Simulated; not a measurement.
Consider the ligand exchange at the Si–C bond: `[SiH3][CH2][GeH2][SH]` + `C[O][Al]([OH])[OH]` → `C[O][Al]([OH])[O][SiH3]` + `[CH3][GeH2][SH]`.

Gas-phase electronic energies from the program, PBE0-D4/def2-TZVP geometries. CBS: MP2 limit from def2 TZ/QZ plus the TZ coupled-cluster correction, frozen cores. Functionals use def2-TZVPP. B3LYP here is the variant with VWN-RPA as its local correlation; programs differ in this. For Ge outer-core shells are correlated without core-valence functions, which leaves a few kJ/mol of doubt a bond. Scalar relativity is left out up to krypton. Each species was taken in one conformer, which may not be the lowest.

```
             level  ΔE (kJ/mol)  difference from CCSD(T)/CBS
            PBE-D4        -91.4                         12.5
           PBE0-D4        -97.5                          6.4
          B3LYP-D4       -109.0                         -5.1
           ωB97X-V       -105.9                         -2.0
               PBE        -95.5                          8.4
            r2SCAN       -106.5                         -2.6
              PBE0       -101.1                          2.8
             B3LYP       -115.8                        -11.9
     HF/def2-TZVPP       -135.8                        -31.9
SCS-MP2/def2-TZVPP       -111.4                         -7.5
   CCSD/def2-TZVPP       -110.0                         -6.1
     HF/def2-QZVPP       -138.2                        -34.3
    MP2/def2-QZVPP       -104.7                         -0.8
SCS-MP2/def2-QZVPP       -111.4                         -7.5
     MP2/CBS(def2)       -103.2                          0.7
    CCSD/CBS(def2)       -108.3                         -4.4
       CCSD(T)/CBS       -103.9                            0
```

Largest T1 diagnostic among the species: 0.012.

In def2-TZVPP, CCSD(T) changes the Hartree–Fock value by +30.3 kJ/mol (the triples alone add +4.5 kJ/mol) and MP2 changes it by +31.0 kJ/mol. The D4 term adds +6.8 kJ/mol with B3LYP and +3.6 kJ/mol with PBE0; it sums over pairs of atoms, weighted by their polarisabilities, and B3LYP, whose exchange is more repulsive, gets the larger term. From PBE to PBE0 (25 % exact exchange), in def2-TZVPP and without D4, ΔE moves by −5.6 kJ/mol.

CCSD(T)/CBS has its own doubt, a few kJ/mol and more with outer-core shells, so smaller differences from it don't rank the levels.

Wall times of runs on species here (9 to 13 atoms): PBE-D4/def2-TZVPP single point (4 runs), 2 to 3.1 s each on 2 to 4 threads, plus one NVIDIA H100 GPU for one of the runs; wB97X-V/def2-TZVPP single point (4 runs), 4.8 to 9 s each on 2 to 4 threads, plus one NVIDIA H100 GPU for one of the runs; MP2/def2-QZVPP single point (3 runs), 3.4 to 29 s each on 2 to 4 threads, plus one NVIDIA H100 GPU for one of the runs; PBE0-D4/def2-TZVP vibrational analysis (3 runs), 91 s to 1.9 min each on 2 to 4 threads, plus one NVIDIA H100 GPU for one of the runs. They ran on various AMD EPYC and Arm Neoverse processors. The hosts and some GPUs were shared with other jobs. The program was a development build.
